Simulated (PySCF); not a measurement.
[Ce(ox)]2+ at several levels of theory

Computed with PySCF 2.14.0 (density fitting, no spin-orbit coupling) at the geometry relaxed with PBE0:

```xyz
7
[Ce(ox)]2+ (singlet)
Ce    0.0000    0.0000   -0.8859
O     1.2219    0.0000    0.6395
O    -1.2219    0.0000    0.6395
C     0.7822    0.0000    2.0372
C    -0.7822    0.0000    2.0372
O     1.4942    0.0000    2.9456
O    -1.4942    0.0000    2.9456
```

```json
{"level": "PBE0", "basis": "Ce lcecp-2-SVP with ECP46, O def2-SVP, C def2-SVP", "state": "singlet", "HOMO (eV)": "–", "gap (eV)": "–", "charge on Ce1 (e)": "2.04", "population of f-type functions on Ce1 (polarisation alone where 4f lies in the core)": "0.14", "dipole about the centre of mass (D)": "8.37", "largest force component (eV/Å)": "0.01"}
{"level": "B3LYP", "basis": "the same", "state": "singlet", "HOMO (eV)": "–", "gap (eV)": "–", "charge on Ce1 (e)": "2.00", "population of f-type functions on Ce1 (polarisation alone where 4f lies in the core)": "0.14", "dipole about the centre of mass (D)": "8.19", "largest force component (eV/Å)": "0.81"}
{"level": "BLYP", "basis": "the same", "state": "singlet", "HOMO (eV)": "–", "gap (eV)": "–", "charge on Ce1 (e)": "1.87", "population of f-type functions on Ce1 (polarisation alone where 4f lies in the core)": "0.13", "dipole about the centre of mass (D)": "7.13", "largest force component (eV/Å)": "1.93"}
```

In the lcecp rows the 4f levels are missing from HOMO and gap, and the state counts the valence alone.

Charges are Mulliken's, which hang on the basis. The relaxation used the grid (50, 194), these runs (75, 302) or, all-electron (x2c bases, spin-free X2C Hamiltonian), (99, 590).

Problem. What does PBE0 with Ce lcecp-2-TZVP with ECP46, O def2-TZVP, C def2-TZVP give here?

Solution. state singlet, charge on Ce1 (e) 2.12, population of f-type functions on Ce1 (polarisation alone where 4f lies in the core) 0.15, dipole about the centre of mass (D) 8.56, largest force component (eV/Å) 0.42. Time: 26 s on 2 threads of Arm Neoverse V1, with other jobs on the host, from free ions and atoms.
